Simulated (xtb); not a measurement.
xtb input:

```bash
xtb mol.xyz --gfn 2 --ohess tight --chrg 0 --uhf 1
```
mol.xyz:
```
15

C      0.19998595    -1.98304846    -0.27615388
C     -0.18747596    -0.46143087    -0.08382854
O      0.96958072     0.30745486     0.27777357
C      1.19004333     0.21461668     1.68441202
O     -0.61854120    -0.05676265    -1.42240746
C     -1.09712365     1.29332876    -1.38961073
H     -0.58358849    -2.52553482    -0.62910413
H      1.04369255    -2.06473793    -0.97601197
H     -1.01213415    -0.36474482     0.58664514
H      1.35091967    -0.74938097     2.06290838
H      0.28603823     0.66123376     2.18963985
H      2.06615761     0.85486889     1.98236263
H     -1.92158306     1.40481936    -0.62262231
H     -1.48959653     1.52267931    -2.33573975
H     -0.27635814     1.96706591    -1.13249320
```

Q: Predict the final energy.

A: -21.17861 Eh (GFN2-xTB).
